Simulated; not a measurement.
Valence configurations of Lr I (all share [Rn]). All-electron calculation, scalar-relativistic Kohn-Sham, r2SCAN, spin-unpolarised, spherical densities, finite nucleus; meta-GGA in the generalised Kohn-Sham scheme; Fermi nuclear charge, rms radius 5.95 fm (estimated from 0.836 A^(1/3) + 0.57 fm). Program: a radial shooting solver on a logarithmic mesh with Libxc functionals. Energies are relative to 5f14 7s2 7p1; eigenvalues in eV.

valence               E (eV)    e(5f)    e(6d)   e(7p)    e(7s)
5f14 7s2 7p1           0.000  -14.791        -  -1.891   -6.624
5f14 7s1.5 7p1.5       2.377  -15.741        -  -2.277   -7.060
5f14 6d1 7s1 7p1       3.772  -13.946   -2.458  -1.841   -6.193
5f14 7s1 7p2           4.782  -16.648        -  -2.609   -7.461
5f13.5 6d1 7s2 7p0.5   5.876  -16.014   -2.569  -1.503   -6.304
5f13 6d1 7s2 7p1      14.057  -20.119   -4.105  -2.018   -7.332
5f13 6d1 7s1 7p2      19.415  -21.898   -5.354  -2.742   -8.154
5f13 7s1 7p3          22.590  -24.995        -  -3.498   -9.478
5f12 7s2 7p3          41.025  -31.975        -  -3.794  -10.714
5f10 6d2 7s2 7p3      94.248  -42.858  -12.236  -3.950  -11.776

NIST lists [Rn] 5f14 7s2 7p1 as the ground configuration; this level of theory agrees among the configurations tried. The energies are those of spherical spin-averaged densities, not of single terms.

Run times: 10 timed runs behind this took 0.17 to 0.21 s of wall time each (median 0.19 s), on one thread (processor not recorded).
